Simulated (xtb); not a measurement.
Al2Br2Cl4, singlet, at a GFN2-xTB geometry (such geometries of metal compounds can be far from the true shape).

Here is a job for xtb.
```
$ xtb mol.xyz --gfn 2 --vomega --json

# file mol.xyz
8

Al     1.71715213     0.00333849    -0.11548338
Al    -1.68837501    -0.00361759     0.12500865
Br    -0.02291585     1.78139618    -0.45752693
Cl     2.08897660     0.00004350     1.87081272
Cl     2.81622403     0.01114722    -1.80459514
Br    -0.01360795    -1.78373263    -0.45021681
Cl    -1.77749826     0.00983099     2.14378603
Cl    -3.01360150    -0.01850979    -1.39326023
```

Q: What is the computed vertical ionisation energy (with the method's empirical shift) (GFN2-xTB run with xtb)?

A: 9.65 eV

Q: Give the vertical electron affinity (with the method's empirical shift) at the level GFN2-xTB.

A: -0.85 eV
